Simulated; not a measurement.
Reactions of CH$_{7}$ClOSi$_{2}$, SMILES `O[SiH]([SiH3])CCl`.

Program: an electronic-structure code. Geometries: PBE0-D4/def2-TZVP. ΔE: electronic, gas phase. CCSD(T)/CBS is the MP2 limit (def2-TZVPP, def2-QZVPP) plus CCSD(T) − MP2 in def2-TZVPP, frozen cores. This one scheme is used for every species. DFT in def2-TZVPP. def2 core potentials past Kr. For Ge, Hf, Sn outer-core shells are correlated without core-valence functions, which leaves a few kJ/mol of doubt a bond. Scalar relativity is left out up to krypton. One conformer a species, not always the lowest.

```csv
reaction,PBE0-D4 (kJ/mol),CCSD(T)/CBS(def2) (kJ/mol)
`O[SiH]([SiH3])CCl` + `O[SiH3]` → `O[SiH]([SiH3])O[SiH3]` + `CCl`,-117,-123
`O[SiH]([SiH3])CCl` + `O[SiH](F)F` → `O[Si](F)(F)CCl` + `O[SiH2][SiH3]`,6,9
`O[SiH]([SiH3])CCl` + CH₄ → `CC[SiH](O)[SiH3]` + HCl,-11,-11
`O[SiH]([SiH3])CCl` + `C=NCO` → `C=NCO[SiH3]` + `O[SiH2]CCl`,-78,-94
`O[SiH]([SiH3])CCl` + CH₃OH → `CO[SiH](O)[SiH3]` + `CCl`,-103,-109
`O[SiH]([SiH3])CCl` + `[OH][GeH2][SH]` → `[SiH3][O][GeH2][SH]` + `O[SiH2]CCl`,-87,-106
`O[SiH]([SiH3])CCl` + `C[O][Hf]([NH2])([OH])[OH]` → `C[O][Hf]([NH2])([OH])[O][SiH3]` + `O[SiH2]CCl`,-105,-123
`O[SiH]([SiH3])CCl` + `[OH][Sn][OH]` → `[OH][Sn][O][SiH3]` + `O[SiH2]CCl`,-93,-111
`O[SiH]([SiH3])CCl` + `BO` → `BO[SiH](O)[SiH3]` + `CCl`,-94,-101
`O[SiH]([SiH3])CCl` + `O[Si]1(Cl)CO1` → `[SiH3]O[Si]1(Cl)CO1` + `O[SiH2]CCl`,-89,-108
```

Largest T1 diagnostic: 0.018, for `[OH][Sn][OH]`.

Wall-clock times of runs on species here: PBE0-D4/def2-TZVP vibrational analysis (19 runs), 1.5 s to 4.1 min each. They ran on 2 to 4 threads of various AMD EPYC and Arm Neoverse processors (where recorded), plus one NVIDIA H100 GPU for 3 of the runs. Some shared hosts and GPUs; development build.
